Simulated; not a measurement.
Input:

```yaml
crystal:
  periodic: [false, false, false]
  atoms:
    - { symbol: Al, position_ang: [-0.768138, 0.268735, 0.63206] }
    - { symbol: H, position_ang: [-0.717366, 1.830392, 0.885431] }
    - { symbol: Cl, position_ang: [-2.348894, -0.480316, -0.596857] }
    - { symbol: Cl, position_ang: [-0.195198, -1.011459, 2.245542] }
    - { symbol: H, position_ang: [1.301553, 0.754448, -0.882964] }
    - { symbol: "N", position_ang: [0.80081, -0.094459, -0.624239] }
    - { symbol: H, position_ang: [0.464387, -0.536994, -1.479521] }
    - { symbol: H, position_ang: [1.462845, -0.730348, -0.179454] }
basis:
  gaussian: { orbitals: "6-31G*" }
hamiltonian:
  xc: pbe0
  dispersion: d4
neb:
  order_check: false
  images: 9
  f_tol: 0.05
  max_iterations: 60
  final_atoms:
    - { symbol: Al, position_ang: [-0.54056977, -0.55695641, 0.31030402] }
    - { symbol: H, position_ang: [-0.29565381, 2.23248054, 0.61685517] }
    - { symbol: Cl, position_ang: [-2.43886844, -0.15888582, -0.4727726] }
    - { symbol: Cl, position_ang: [-0.28231203, -0.65952398, 2.38346479] }
    - { symbol: H, position_ang: [0.2682124, 2.06119545, 0.15872596] }
    - { symbol: "N", position_ang: [0.80833336, -0.88884561, -0.76653644] }
    - { symbol: H, position_ang: [0.74224211, -0.89912977, -1.7745045] }
    - { symbol: H, position_ang: [1.73861517, -1.1303354, -0.45553838] }
  initial_path:
    images:
      - { positions_ang: [[-0.768138, 0.268735, 0.63206], [-0.717366, 1.830392, 0.885431], [-2.348894, -0.480316, -0.596857], [-0.195198, -1.011459, 2.245542], [1.301553, 0.754448, -0.882964], [0.80081, -0.094459, -0.624239], [0.464387, -0.536994, -1.479521], [1.462845, -0.730348, -0.179454]] }
      - { positions_ang: [[-0.79329105, 0.17196806, 0.63510208], [-0.58502842, 1.77837577, 0.76983056], [-2.40146371, -0.44211498, -0.55981332], [-0.24090719, -0.97238597, 2.29969511], [1.13873507, 0.78794137, -0.74637309], [0.81761744, -0.12753483, -0.64092862], [0.53271205, -0.4971473, -1.52616894], [1.53162481, -0.69910312, -0.23134578]] }
      - { positions_ang: [[-0.81844411, 0.07520112, 0.63814417], [-0.45269084, 1.72635954, 0.65423012], [-2.45403342, -0.40391397, -0.52276964], [-0.28661639, -0.93331295, 2.35384822], [0.97591714, 0.82143475, -0.60978218], [0.83442487, -0.16061066, -0.65761824], [0.60103711, -0.45730061, -1.57281689], [1.60040462, -0.66785823, -0.28323756]] }
      - { positions_ang: [[-0.84359716, -0.02156582, 0.64118625], [-0.32035325, 1.67434332, 0.53862968], [-2.50660313, -0.36571295, -0.48572595], [-0.33232558, -0.89423992, 2.40800132], [0.81309921, 0.85492812, -0.47319126], [0.85123231, -0.19368648, -0.67430786], [0.66936216, -0.41745391, -1.61946483], [1.66918443, -0.63661335, -0.33512934]] }
      - { positions_ang: [[-0.86875021, -0.11833276, 0.64422833], [-0.18801567, 1.62232709, 0.42302924], [-2.55917284, -0.32751193, -0.44868227], [-0.37803477, -0.8551669, 2.46215443], [0.65028128, 0.8884215, -0.33660035], [0.86803975, -0.22676231, -0.69099748], [0.73768722, -0.37760721, -1.66611277], [1.73796424, -0.60536847, -0.38702112]] }
      - { positions_ang: [[-0.89390326, -0.2150997, 0.64727041], [-0.05567809, 1.57031086, 0.3074288], [-2.61174255, -0.28931092, -0.41163859], [-0.42374397, -0.81609387, 2.51630754], [0.48746336, 0.92191487, -0.20000944], [0.88484719, -0.25983814, -0.7076871], [0.80601227, -0.33776052, -1.71276072], [1.80674405, -0.57412359, -0.4389129]] }
      - { positions_ang: [[-0.82323656, -0.28347104, 0.57987714], [-0.10367323, 1.7027448, 0.36931407], [-2.57716773, -0.2632259, -0.42386539], [-0.39545758, -0.78477989, 2.48973899], [0.44361316, 1.14977099, -0.12826236], [0.86954442, -0.38563963, -0.71945697], [0.79325824, -0.45003437, -1.72510947], [1.79311828, -0.68536595, -0.442238]] }
      - { positions_ang: [[-0.75256987, -0.35184238, 0.51248386], [-0.15166838, 1.83517873, 0.43119934], [-2.54259291, -0.23714088, -0.43609219], [-0.36717119, -0.75346592, 2.46317044], [0.39976297, 1.3776271, -0.05651528], [0.85424166, -0.51144113, -0.73122684], [0.78050421, -0.56230822, -1.73745823], [1.7794925, -0.79660831, -0.44556309]] }
      - { positions_ang: [[-0.68190317, -0.42021372, 0.44509058], [-0.19966352, 1.96761267, 0.49308462], [-2.50801808, -0.21105586, -0.448319], [-0.3388848, -0.72215194, 2.43660189], [0.35591278, 1.60548322, 0.0152318], [0.83893889, -0.63724262, -0.74299671], [0.76775018, -0.67458207, -1.74980699], [1.76586672, -0.90785067, -0.44888819]] }
      - { positions_ang: [[-0.61123647, -0.48858507, 0.3776973], [-0.24765866, 2.1000466, 0.55496989], [-2.47344326, -0.18497084, -0.4605458], [-0.31059842, -0.69083796, 2.41003334], [0.31206259, 1.83333933, 0.08697888], [0.82363613, -0.76304411, -0.75476658], [0.75499614, -0.78685592, -1.76215575], [1.75224095, -1.01909304, -0.45221328]] }
      - { positions_ang: [[-0.54056977, -0.55695641, 0.31030402], [-0.29565381, 2.23248054, 0.61685517], [-2.43886844, -0.15888582, -0.4727726], [-0.28231203, -0.65952398, 2.38346479], [0.2682124, 2.06119545, 0.15872596], [0.80833336, -0.88884561, -0.76653644], [0.74224211, -0.89912977, -1.7745045], [1.73861517, -1.1303354, -0.45553838]] }
```

Run as:

```bash
$ dft run input.yaml --threads 2 --pin off --max-ram 3072MiB --backend cpu --events-out ev --progress --plain --runs-dir out
```

Hardware: 2 threads of Arm Neoverse V1 (shared host).

**Question.** Roughly how long does this run take, and how much memory?

**Answer.** 2.7 min, with a peak of 0.17 GiB, for 8 band iterations.
